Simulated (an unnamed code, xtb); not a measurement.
One start relaxed at several levels (xtb for GFN2-xTB, else the unnamed code in def2-TZVP with def2 ECPs; correlated levels with the program's default frozen cores; the unnamed code runs restricted): InCl3 (intended: SMILES [Cl][In]([Cl])[Cl]), every atom displaced at random, sigma 0.10 A.

```xyz
4

In    -0.0341     0.1397     0.1516
Cl     0.0624     1.2141    -1.9978
Cl     1.5719     0.3314     1.5313
Cl    -1.6001    -1.6851     0.3149
```
Charge 0, spin multiplicity 1.

MP2 started from a stationary point reached with PBE/def2-TZVP with def2 ECPs. Bonds are judged by distance (1.2 times the sum of covalent radii, 1.32 for bridging hydrogen, 1.5 where pieces are held stiffly; atoms across a flat four-ring of two O, N, S or halogen bridges, and doubly bridged s-block atoms, are not joined).

```csv
level,first stationary point,lowering from it (kcal/mol),final structure,point group,Cl–In bonds (Å),lowest mode (cm⁻¹),"rough cost (core-s, shared machine)"
GFN2-xTB,minimum,0.0,same bonds,D3h,2.296,79,-
PBE,minimum,0.0,same bonds,D3h,2.317,86,100
PBE0,minimum,0.0,same bonds,D3h,2.294,90,200
MP2,minimum,0.0,same bonds,D3h,2.282 to 2.283,92,400 (from a pre-relaxed start)
```
